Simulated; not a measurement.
Breaking the Ga1–F4 bond in FGaH4O (SMILES O.[F][GaH2]) (multiplicity 1 held, fragments rigid). Energies count from the point at 1.816 Å.
Geometry at that point (charge 0, multiplicity 1):
```xyz
7

Ga     0.355    -0.419    -0.046
H      0.628    -1.193     1.278
H      1.267    -0.187    -1.296
F     -1.414    -0.283    -0.433
O      0.038     1.628     0.612
H     -0.908     1.600     0.386
H      0.442     2.302     0.050
```

Restricted levels (R-, RO-) in cc, def2 and unpolarised 6-31G sets keep to the state of the molecule at rest. Unrestricted levels (U-) break spin symmetry where that is lower. Active spaces are followed from a long bond inwards. Left out are points that failed, MP2 points in a non-variational dive below the minimum, coupled-cluster points behind a sign of a changed root (a jump of the amplitudes, or a one-step jump against full CI or MRCI), small-basis points behind a change of solution, and semi-empirical points at long bonds. Levels need not reach the same state.

Cores are frozen in the correlated methods. Filled d and f shells under p-block atoms count as core.

The values were computed with an electronic-structure code (Gaussian basis) for Hartree–Fock, density functionals and correlated methods. Values without a source in brackets are computed.

Energies in kcal/mol.

```json
[
 {"R (Å)": "1.452", "U-HF/cc-pVDZ": "63.5", "U-CCSD/cc-pVDZ": "67.8", "R-CCSD(T)/cc-pVDZ": "68.2", "CASSCF(6,4)/cc-pVDZ": "65.9", "FIC-MRCISD+Q on CASSCF(6,4)/cc-pVDZ": "67.7"},
 {"R (Å)": "1.634", "U-HF/cc-pVDZ": "10.1", "U-CCSD/cc-pVDZ": "12.0", "R-CCSD(T)/cc-pVDZ": "12.2", "CASSCF(6,4)/cc-pVDZ": "11.4", "FIC-MRCISD+Q on CASSCF(6,4)/cc-pVDZ": "12.0"},
 {"R (Å)": "1.816", "U-HF/cc-pVDZ": "0.0", "U-CCSD/cc-pVDZ": "0.0", "R-CCSD(T)/cc-pVDZ": "0.0", "CASSCF(6,4)/cc-pVDZ": "0.0", "FIC-MRCISD+Q on CASSCF(6,4)/cc-pVDZ": "0.0"},
 {"R (Å)": "1.997", "U-HF/cc-pVDZ": "7.7", "U-CCSD/cc-pVDZ": "6.4", "R-CCSD(T)/cc-pVDZ": "6.2", "CASSCF(6,4)/cc-pVDZ": "6.4", "FIC-MRCISD+Q on CASSCF(6,4)/cc-pVDZ": "6.4"},
 {"R (Å)": "2.179", "U-HF/cc-pVDZ": "22.1", "U-CCSD/cc-pVDZ": "19.9", "R-CCSD(T)/cc-pVDZ": "19.5", "CASSCF(6,4)/cc-pVDZ": "19.7", "FIC-MRCISD+Q on CASSCF(6,4)/cc-pVDZ": "19.8"},
 {"R (Å)": "2.451", "U-HF/cc-pVDZ": "46.4", "U-CCSD/cc-pVDZ": "43.6", "R-CCSD(T)/cc-pVDZ": "42.8", "CASSCF(6,4)/cc-pVDZ": "42.7", "FIC-MRCISD+Q on CASSCF(6,4)/cc-pVDZ": "43.2"},
 {"R (Å)": "2.723", "U-HF/cc-pVDZ": "69.1", "U-CCSD/cc-pVDZ": "66.1", "R-CCSD(T)/cc-pVDZ": "64.9", "CASSCF(6,4)/cc-pVDZ": "64.2", "FIC-MRCISD+Q on CASSCF(6,4)/cc-pVDZ": "65.4"},
 {"R (Å)": "3.177", "U-HF/cc-pVDZ": "95.8", "U-CCSD/cc-pVDZ": "98.5", "R-CCSD(T)/cc-pVDZ": "95.4", "CASSCF(6,4)/cc-pVDZ": "92.9", "FIC-MRCISD+Q on CASSCF(6,4)/cc-pVDZ": "96.9"},
 {"R (Å)": "3.631", "U-HF/cc-pVDZ": "100.9", "U-CCSD/cc-pVDZ": "120.9", "R-CCSD(T)/cc-pVDZ": "115.8", "CASSCF(6,4)/cc-pVDZ": "108.9", "FIC-MRCISD+Q on CASSCF(6,4)/cc-pVDZ": "120.4"},
 {"R (Å)": "4.176", "U-HF/cc-pVDZ": "102.7", "U-CCSD/cc-pVDZ": "131.2", "R-CCSD(T)/cc-pVDZ": "105.1", "CASSCF(6,4)/cc-pVDZ": "115.3", "FIC-MRCISD+Q on CASSCF(6,4)/cc-pVDZ": "130.9"},
 {"R (Å)": "4.902", "U-HF/cc-pVDZ": "103.3", "U-CCSD/cc-pVDZ": "133.4", "R-CCSD(T)/cc-pVDZ": "left out", "CASSCF(6,4)/cc-pVDZ": "117.2", "FIC-MRCISD+Q on CASSCF(6,4)/cc-pVDZ": "133.8"},
 {"R (Å)": "5.810", "U-HF/cc-pVDZ": "103.5", "U-CCSD/cc-pVDZ": "133.8", "R-CCSD(T)/cc-pVDZ": "left out", "CASSCF(6,4)/cc-pVDZ": "117.6", "FIC-MRCISD+Q on CASSCF(6,4)/cc-pVDZ": "134.3"}
]
```

Doubts at one or more of the structures used: a spin-contaminated determinant (U-HF/cc-pVDZ, U-CCSD/cc-pVDZ); T1 above 0.05 (U-CCSD/cc-pVDZ, R-CCSD(T)/cc-pVDZ); the program's own flag: other amplitudes (U-CCSD/cc-pVDZ); a restricted determinant that unrestricted orbitals would lower (R-CCSD(T)/cc-pVDZ); other coupled-cluster roots lie near (R-CCSD(T)/cc-pVDZ); active orbitals that take no part (CASSCF(6,4)/cc-pVDZ, FIC-MRCISD+Q on CASSCF(6,4)/cc-pVDZ).

The program is a quantum-chemistry and plane-wave code.
